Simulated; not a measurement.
The same path of BFH3N + H4Si (11 atoms, charge 0, multiplicity 1) was run twice with different band settings. Lost on the way: B1–H2, Si7–H11. Made: B1–Si7, H2–H11.

The calculation used RKS B3LYP-D4/def2-SVP.

Relaxed end points:

```xyz
11
Properties=species:S:1:pos:R:3
B 0.084 -0.786 -0.374
H -0.210 -1.943 -0.196
N 1.284 -0.410 -0.972
H 1.971 -1.083 -1.286
H 1.542 0.561 -1.115
F -0.778 0.167 0.025
Si 0.074 2.847 1.383
H 0.470 4.120 2.054
H 1.072 2.557 0.313
H -1.278 3.009 0.786
H 0.081 1.749 2.387
```

```xyz
11
Properties=species:S:1:pos:R:3
B 0.704 0.418 -0.222
H -1.321 -0.113 2.316
N 1.537 0.146 -1.308
H 1.693 -0.800 -1.647
H 2.034 0.861 -1.822
F 0.096 -0.627 0.380
Si 0.385 2.307 0.469
H 0.839 2.455 1.886
H 1.139 3.302 -0.359
H -1.064 2.673 0.414
H -1.728 0.164 2.897
```

Common settings: spring 5.0 eV/Å²; optimiser quadratic models (default); start path through a guess of the saddle point; force threshold 0.05 eV/Å; iteration limit 60; end points relaxed.

| run | movable images | climbing image |
| --- | --- | --- |
| 1 | 9 | yes |
| 2 | 1 | no |

(1) What does each run give, and how far can it be trusted?

Results:

(1) Run 1: converged after 21 iterations, highest image 2.350 eV above the first end. Neighbouring images differ by up to 1.6 eV, so the band resolves the path poorly. A vibrational analysis at the climbing image gives one clearly imaginary mode, 974i cm⁻¹: a first-order saddle point.
Run 2: converged after 35 iterations, highest image 0.695 eV above the first end. No image climbed, so the highest image needn't sit at the top of the path. A band with more images between the same ends climbed to 2.35 eV, so this one has probably stepped over the top. So few images can step over the top or miss a turn of the path.
The orbitals stay closed-shell, which can raise the energy where a bond breaks towards radicals; this wasn't checked here.

Wall times: B3LYP-D4/def2-SVP relaxation (2 runs, 11 atoms), 36 to 44 s each; B3LYP-D4/def2-SVP vibrational analysis, 55 s; B3LYP-D4/def2-SVP path search (2 runs, 11 atoms), 41 s to 3.8 min each. They ran on 2 threads of Intel Xeon 6975P-C (Granite Rapids). Launch command: `dft run input.yaml --threads 2 --pin off --max-ram 3072MiB --backend cpu --events-out ev --progress --plain --runs-dir out`. The times give a sense of scale, and aren't a controlled comparison. The hosts were shared, and the program was a development build.
